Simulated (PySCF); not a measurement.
Core levels of In(CO)F3 ([O+]#[C-]->[In]([F])([F])[F], CF₃InO)

Bonds: In1-C2 2.543 Å, In1-F4 1.944 Å, In1-F5 1.945 Å, In1-F6 1.945 Å, C2-O3 1.120 Å.

Method: core levels at PBE0/pcJ-1 (dyall-v2z on In), isolated molecule, Gaussian nuclear model, structure from PBE0-D3(BJ)/def2-SVP; PySCF 2.14 with density-fitted X2C routines.

Spinor energies are not binding energies: they lack relaxation and carry the functional's self-interaction error, while the splittings of deep shells compare well with spectra.

**Question.** List the spinor energies −ε of In1 between 25 eV and 9 keV with their spin–orbit splittings (spin–orbit X2C-1e with SNSO screening).

**Answer.** 
| shell | −ε (eV) | splitting (eV) |
| --- | --- | --- |
| 2s | 4186.4 |  |
| 2p1/2 | 3901.1 | 210.49 |
| 2p3/2 | 3690.6 |  |
| 3s | 805.8 |  |
| 3p1/2 | 690.4 | 38.46 |
| 3p3/2 | 651.9 |  |
| 3d3/2 | 448.5 | 7.75 |
| 3d5/2 | 440.7 |  |
| 4s | 127.69 |  |
| 4p1/2 | 89.53 | 6.73 |
| 4p3/2 | 82.80 |  |

**Question.** What binding energies does ΔSCF with one localised hole give?

**Answer.** 
```csv
atom,line,binding energy (eV),−ε less binding energy (eV),partner line (eV)
In1,3d5/2,451.62,-10.92,3d3/2 459.37
```

−ε falls short of the binding energy where the functional's self-interaction lifts the orbital by more than relaxation lowers the ion. The partner line adds the orbital splitting. Absolute values are off by a few eV, shifts between compounds are better.

Cost: the PySCF run behind this (6 atoms in its input) took 84 s on one thread of Intel Xeon Platinum 8259CL, with a peak memory of 1.2 GiB. The host was shared with other jobs.
